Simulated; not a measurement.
Q: These are the eigenvalues of the occupied orbitals of an atom or ion with whole-number occupations (eV). All-electron calculation, scalar-relativistic Kohn-Sham, PBE, spin-unpolarised, spherical densities, finite nucleus; Fermi nuclear charge, rms radius of each element as measured or else 0.836 A^(1/3) + 0.57 fm. Program: a radial shooting solver on a logarithmic mesh with Libxc functionals.

| orbital | eigenvalue |
|---|---|
| 1s | -138995.3 |
| 2s | -26756.20 |
| 2p | -21611.21 |
| 3s | -6916.851 |
| 3p | -5512.268 |
| 3d | -4427.186 |
| 4s | -1840.681 |
| 4p | -1383.170 |
| 4d | -969.8575 |
| 4f | -549.2248 |
| 5s | -426.8179 |
| 5p | -280.5413 |
| 5d | -139.6969 |
| 6s | -64.7244 |
| 6p | -30.3199 |
| 5f | -11.7683 |
| 7s | -6.1498 |
| 7p | -1.9340 |

Which element is it, and in what charge state? The configuration may be excited.

A: Z = 99, einsteinium, charge 0: Es in [Rn] 5f10 7s2 7p1. The list shows which subshells hold electrons but not how many an open one holds; the 1s level, -5108 hartree, gives Z - s = 101.1 by -(Z - s)^2/2, which with screening and relativity narrows Z to a few neighbours, and the depths of the outer levels then fix element, charge and occupations together.

The run behind this needed 0.19 s of wall time on one thread (processor not recorded).
